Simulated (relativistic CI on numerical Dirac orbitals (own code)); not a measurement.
What each ingredient does to the levels of Bh XC

Base calculation: Dirac-Coulomb-Breit CI, KLI orbitals optimised for each configuration, a model potential for QED, unscaled Slater integrals.

CI space (outside the closed core [Ne]): 3s2 3p6, 3s2 3p5 3d, 3s 3p6 3d, 3s2 3p5 4s, 3s2 3p5 4p, 3s2 3p5 4d, 3s2 3p5 4f, 3s 3p6 4s, 3s 3p6 4p, 3p6 3d 4p, 3s 3p6 4d, 3s2 3p5 5s, 3s 3p6 4f, 3s2 3p5 5p, 3s2 3p5 5d, 3s2 3p5 5f, 3s2 3p5 5g, 3s2 3p5 6s, 3s 3p6 5s, 3s2 3p5 6p, 3s2 3p5 6d, 3s 3p6 5p, 3p6 3d2, 3p5 3d3, 3p5 3d2 4s, 3p5 3d2 4p, 3p5 3d2 4d, 3p5 3d2 4f, 3p6 3d 4s, 3p5 3d 4s2, 3p5 3d 4s 4p, 3p5 3d 4s 4d, 3p5 3d 4s 4f. Double excitations out of closed p, d and f shells are left out; levels of such configurations are missing from the list, as are those of other unlisted configurations, and high levels can miss mixing partners. These lack a partner that the ground configuration has and come out too high: 3s2 3p5 5s, 3s2 3p5 5p, 3s2 3p5 5d, 3s2 3p5 5f, 3s2 3p5 5g.

Variants: (1) valence Slater integrals scaled by 0.9; (2) QED terms removed. Shifts of the energy above 3s2 3p6 1S_0, in eV, for the lowest level and the first level of each name with at least 55 % of one term (blank where a level changes its place among those of its configuration and J or its character, or is not in the variant):

| Level | Base | Δ(1) | Δ(2) |
| --- | --- | --- | --- |
| 3s2 3p6 1S_0 | 0.00 | 0.00 | 0.00 |
| 3s2 3p5 3d 3P°_0 | 387.90 | +3.44 | +4.59 |
| 3s2 3p5 3d 3P°_1 | 408.24 | +1.41 | +4.59 |
| 3s2 3p5 3d 3F°_4 | 827.06 | +1.33 | +3.76 |
| 3s2 3p5 3d 3D°_3 | 854.45 | -1.22 | +3.76 |
| 3s2 3p5 3d 1P°_1 | 901.47 | -5.89 | +3.77 |
| 3s2 3p5 3d 3F°_2 | 2658.61 | +1.57 | +5.21 |
| 3s 3p6 3d 3D_1 | 3061.88 | +1.00 | +21.60 |
| 3s 3p6 3d 3D_2 | 3074.48 | -0.33 | +21.60 |
| 3s 3p6 3d 3D_3 | 3490.63 | +1.04 | +20.76 |
| 3s 3p6 3d 1D_2 | 3515.29 | -1.36 | +20.78 |
| 3s2 3p5 4s 3P°_2 | 5278.99 | +0.27 | -4.15 |
| 3s2 3p5 4s 1P°_1 | 5285.94 | -0.45 | -4.13 |
| 3p6 3d2 3F_2 | 6150.33 | +1.03 | +43.65 |
| 3p6 3d2 3P_0 | 6193.08 | -2.82 | +43.65 |
| 3s2 3p5 4p 3D_3 | 6313.43 | +0.36 | +2.18 |
| 3s2 3p5 4p 1P_1 | 6313.48 | +0.40 | +2.18 |
| 3s2 3p5 4p 3P_2 | 6323.53 | -0.59 | +2.19 |
| 3s2 3p5 4p 1S_0 | 6358.28 | -3.97 | +2.16 |
| 3s2 3p5 4d 3P°_0 | 6492.48 | +1.22 | +4.14 |
| 3s2 3p5 4d 3P°_1 | 6500.47 | +0.30 | +4.14 |
| 3p6 3d2 3F_3 | 6573.35 | +1.65 | +42.80 |

At this charge energies of transitions that change n are usually good to better than 1 %, and those within a shell (Δn = 0) to a few per cent.

Ionisation energy from the two ground configurations alone: base 13908.7 eV; QED terms removed 13913.1 eV. The NIST ASD value (theoretical) is 13900 eV.

LS names give the leading component of a level, which can be under half, so a name can repeat, a term be missing and a line seem to break the LS rules.

Time and hardware: 3 timed runs behind this took 1.1 to 3.2 s of wall time each, on one thread of AMD EPYC 9R45 (Zen 5). The hosts were shared, so the times are rough.
